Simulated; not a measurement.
C₂H₆Al₂ (`C[CH]1[AlH][AlH]1`). Charge 0, multiplicity 1.

```
atom   x (Å)   y (Å)   z (Å)
  C1  -0.783   0.955   0.767
  C2   0.118   0.082  -0.076
 Al3   0.057  -0.855  -1.793
 Al4   1.394  -1.405   0.163
  H5  -1.674   0.395   1.062
  H6  -0.303   1.295   1.691
  H7  -1.132   1.843   0.231
  H8   1.057   0.634  -0.408
  H9  -0.943  -0.931  -3.033
 H10   2.209  -2.010   1.396
```

List the harmonic frequencies (cm⁻¹, unscaled) at PBE0-D4/def2-TZVP. (Best estimate.)

Computed: 47, 194, 238, 247, 349, 381, 402, 506, 580, 599, 639, 919, 1059, 1119, 1225, 1397, 1479, 1489, 1864, 1875, 2667, 3026, 3083, 3104.

Is this a minimum?

Yes, all 24 modes are real.

Give the ideal-gas thermochemistry at 298.15 K and 1 bar (rigid rotor, harmonic oscillator; point group C1, symmetry number 1).

Zero-point energy 170.4 kJ/mol; H(298) − E = 191.4 kJ/mol; entropy 342.1 J/(mol·K), of which translation 164.1, rotation 110.3, vibration 67.7; G(298) − E = 89.4 kJ/mol. Modes under 100 cm⁻¹ are hindered rotations or soft bends, so the harmonic entropy is rough.

And at 400, 500, 600, 800 and 1000 K?


```tsv
T (K)	H − E (kJ/mol)	S (J/mol/K)	G − E (kJ/mol)
400	203.3	376.3	52.8
500	216.6	406.0	13.7
600	231.3	432.6	-28.3
800	263.7	479.2	-119.6
1000	299.4	518.9	-219.5
```

Rotational constants (cm⁻¹)?

0.1673, 0.1326, 0.0766.

Wall times of runs on this molecule (10 atoms): PBE0-D4/def2-TZVP relaxation, 1.7 min; PBE0-D4/def2-TZVP vibrational analysis, 2.8 min. They ran on 2 threads of Intel Xeon Platinum 8375C. The hosts were shared with other jobs. The program was a development build.
